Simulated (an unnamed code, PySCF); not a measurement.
CH$_{7}$GeN (SMILES [CH3][GeH2][NH2]), singlet, geometry from GFN2-xTB. Base run: CASSCF(2,3)/6-31G (PySCF).

PySCF was given this input:
```python
from pyscf import gto, scf, mcscf
import numpy

mol = gto.Mole()
mol.atom = '''
    Ge   -0.03852749   -0.29826525    0.18887817
    C     1.62964066    0.44535456   -0.57584762
    N    -1.53410385    0.68169130   -0.12850713
    H     0.04371239   -0.39594059    1.68437563
    H    -0.34215919   -1.65352553   -0.38023861
    H     1.55152035    0.53096011   -1.65733976
    H     1.82907163    1.43552091   -0.17229564
    H     2.48103368   -0.18787893   -0.34925976
    H    -1.81343297    0.76616877   -1.09609878
    H    -1.55598332    1.60521686    0.28139119
'''
mol.basis = '6-31g'
mol.verbose = 3
mol.build()

mf = scf.RHF(mol)
mf.kernel()
mc = mcscf.CASSCF(mf, 3, 2)
mc.fix_spin_(ss=0.0)
mc.kernel()
occ = numpy.linalg.eigvalsh(mc.fcisolver.make_rdm1(mc.ci, mc.ncas, mc.nelecas))[::-1]
ss = mc.fcisolver.spin_square(mc.ci, mc.ncas, mc.nelecas)[0]
print('natural occupations', occ.round(4), ' <S^2>', round(ss, 4))
```

Programs used: unnamed code, PySCF; a row that names a program was run with it.

Each row names what was changed in the base input (with any setting that the change needs).

| change | ΔE vs base (kcal/mol) | natural occupations | <S^2> of the state | outcome |
|---|---|---|---|---|
| base | 0.000 | 1.98 0.02 0.00 | 0.00 | converged |
| active space = 8 electrons, 9 orbitals | ___ | ___ | 0.00 | converged |
| state_average = 2 states | 7.41 | - | - | converged |
| fix_spin_ = off | 0.000 | 1.98 0.02 0.00 | 0.00 | converged |
| code = unnamed; correction = SC-NEVPT2, all electrons | -293.5 | - | - | converged |
| conv_tol = 1e-5 | 0.001 | 1.98 0.02 0.00 | 0.00 | converged |
| solver = newton | 0.000 | 1.98 0.02 0.00 | 0.00 | converged |
| active space = 10 electrons, 8 orbitals | - | - | - | not converged |
| orbitals = fixed (CASCI) | ___ | ___ | 0.00 | converged |
| active space = 6 electrons, 6 orbitals | ___ | ___ | 0.00 | converged |
| start = MP2 natural orbitals | 0.000 | 1.98 0.02 0.00 | 0.00 | converged |

### Question
Some entries are withheld; supply them.

### Answer

- active space = 8 electrons, 9 orbitals, ΔE vs base (kcal/mol): -35.39
- active space = 8 electrons, 9 orbitals, natural occupations: 1.98 1.98 1.98 1.97 0.03 0.02 0.02 0.02 0.00
- orbitals = fixed (CASCI), ΔE vs base (kcal/mol): 9.22
- orbitals = fixed (CASCI), natural occupations: 2.00 0.00 0.00
- active space = 6 electrons, 6 orbitals, ΔE vs base (kcal/mol): -17.10
- active space = 6 electrons, 6 orbitals, natural occupations: 1.99 1.98 1.98 0.03 0.02 0.01

Active orbitals are taken around the Fermi level unless the row says otherwise; CASSCF can end in different local minima, and two programs can end on different orbitals. State-averaged rows give the lowest state.
